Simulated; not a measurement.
Isolated molecules relaxed with PBE0-D4/def2-TZVP; ΔE leaves out vibrations. CBS: MP2 limit from def2 TZ/QZ plus the TZ coupled-cluster correction, frozen cores. This one scheme is used for every species. DFT in def2-TZVPP. HSE06 is defined as in plane-wave codes. For Ge outer-core shells are correlated without core-valence functions, which leaves a few kJ/mol of doubt a bond. Scalar relativity is left out up to krypton. One conformer a species, not always the lowest.

Consider the formal exchange of groups at a Ge–C bond: `B[CH2][GeH2][Cl]` + CH₃SH → `S[CH2][GeH2][Cl]` + `BC`.

`B[CH2][GeH2][Cl]`:

Cartesian coordinates in Å:
```
B 1.488 -0.570 -0.346
C 0.088 -0.797 0.238
Ge -0.901 0.893 0.024
Cl -2.861 0.545 0.862
H 2.371 -0.135 0.337
H 1.701 -0.754 -1.510
H -0.533 -1.520 -0.297
H 0.050 -0.975 1.315
H -1.118 1.269 -1.447
H -0.284 2.045 0.826
```

CH₃SH:

Z-matrix (Å, degrees):
```
C
S 1 1.806
H 1 1.089 2 111.5
H 1 1.089 2 111.5 3 -123.8
H 1 1.090 2 106.2 3 118.1
H 2 1.342 1 97.1 3 61.9
```

`S[CH2][GeH2][Cl]`:

Z-matrix (Å, degrees):
```
C
Ge 1 1.953
S 1 1.805 2 112.6
H 1 1.093 2 108.0 3 116.8
H 1 1.091 2 110.5 3 -125.4
Cl 2 2.164 1 106.1 3 59.3
H 2 1.537 1 112.8 3 175.1
H 2 1.532 1 111.8 3 -56.8
H 3 1.344 1 96.8 2 -52.1
```

`BC`:

Cartesian coordinates in Å:
```
B -0.553 -0.617 -0.294
C 0.439 0.422 0.284
H -0.197 -1.422 -1.108
H -1.712 -0.596 0.008
H 1.487 0.116 0.282
H 0.371 1.263 -0.429
H 0.165 0.835 1.256
```

```tsv
level	ΔE (kcal/mol)
r2SCAN0-D4	4.1
BLYP	4.4
r2SCAN0	4.2
HSE06	4.4
BHLYP	4.5
MP2/def2-TZVPP	4.0
CCSD/def2-TZVPP	4.3
CCSD/CBS(def2)	3.9
```

Question: What does CCSD(T)/CBS give? (Estimate.)

Answer: the program gave: +3.8 kcal/mol. The listed levels differ from it by 0.3, 0.6, 0.4, 0.6, 0.7, 0.2, 0.5, 0.1 kcal/mol.

Largest T1 diagnostic among the species: 0.010.

The D4 term adds −0.9 kcal/mol with B3LYP and −0.5 kcal/mol with PBE0; it sums over pairs of atoms, weighted by their polarisabilities, and B3LYP, whose exchange is more repulsive, gets the larger term. At CCSD(T), def2-SVP lies −0.8 kcal/mol from the extrapolated value and def2-TZVPP +0.4 kcal/mol. Leaving LDA and LC-ωPBE aside and taking each functional with its dispersion term where it has one, the values, not all of them listed here, spread over 0.8 kcal/mol, from BLYP-D4 to B2PLYP. LDA lies −1.1 kcal/mol from PBE without D4.

B3LYP here is the variant with VWN-RPA as its local correlation; programs differ in this.

CCSD(T)/CBS has its own doubt, a few kJ/mol and more with outer-core shells, so smaller differences from it don't rank the levels.

Wall-clock times of runs on species here (6 to 10 atoms): BLYP-D4/def2-TZVPP single point (4 runs), 0.3 to 6 s each; LC-wPBE/def2-TZVPP single point (4 runs), 0.4 to 6 s each; CCSD(T)/def2-SVP single point (4 runs), 0.2 to 16 s each; r2SCAN0-D4/def2-TZVPP single point (4 runs), 0.6 to 11 s each; CCSD(T)/def2-TZVPP single point (4 runs), 1.4 s to 2.6 min each; PBE0-D4/def2-TZVP vibrational analysis (4 runs), 7.5 s to 11 min each. They ran on 2 to 4 threads of various Arm Neoverse and Intel Xeon processors (where recorded). Some hosts were shared with other jobs. The program was a development build.
